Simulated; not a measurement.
Reading a saddle point

A first-order saddle point of CH7AlO2, singlet, PBE0-D4/def2-TZVP, with one imaginary mode of 1387i cm⁻¹:

```tsv
atom	x (Å)	y (Å)	z (Å)
Al1	-0.6246	-0.0475	-0.2792
C2	1.2985	0.2358	0.4828
O3	-0.8254	-1.4153	-1.2596
O4	-1.2120	1.4721	-0.7421
H5	0.0625	-0.1458	1.2171
H6	-0.9533	-0.4113	1.4089
H7	1.5997	0.8648	1.3231
H8	1.5064	0.8401	-0.4151
H9	1.9203	-0.6595	0.4518
H10	-0.7459	-2.3175	-0.9600
H11	-2.0262	1.5842	-1.2277
```

Program: an electronic-structure code. Basis: def2-TZVPP and def2-QZVPP. Cores are frozen in the correlated methods. Extrapolation: Hartree–Fock as exp(−7.88 √X), correlation as X^−2.97.

Question: Which contacts change along the imaginary mode, and what lies on either side? (A judgement: the text doesn't fix the answer.)

Answer: The calculation gives: The step is CH₅AlO₂ ([CH3][Al]([OH])[OH]) + H₂ → AlH₃O₂ ([OH][AlH][OH]) + CH₄, with the molecules in contact on both sides. Shortening one way: Al1–H6, C2–H5; lengthening the same way: Al1–C2, H5–H6.
| pair | one side (Å) | saddle (Å) | other side (Å) |
| --- | --- | --- | --- |
| Al1–H6 | 2.55 | 1.76 | 1.57 |
| C2–H5 | 3.27 | 1.49 | 1.09 |
| Al1–C2 | 1.94 | 2.09 | 3.07 |
| H5–H6 | 0.75 | 1.07 | 3.06 |

Question: Which side is lower, and how far does the saddle lie above each? (Judge from chemistry; the value comes from the calculation.)

Answer: By the calculation: The side with Al1–H6, C2–H5 short is lower by 5.96 kcal/mol; the saddle lies 43.04 kcal/mol above it and 37.08 kcal/mol above the other (CCSD(T) at an estimated basis limit (MP2 extrapolated from triple and quadruple zeta, plus CCSD(T) − MP2 in triple zeta); electronic energies).

No T1 diagnostic of these runs exceeds 0.012.

Labels in which every atom is bracketed show which atoms are joined, not bond orders.

For scale, one of the runs: CCSD(T)/def2-TZVPP, 233 basis functions (an equivalent command: `dft run in.yaml --threads 4`). The run took 79 s on 4 CPU threads (shared host), with 4.2 GiB of host memory at its peak.
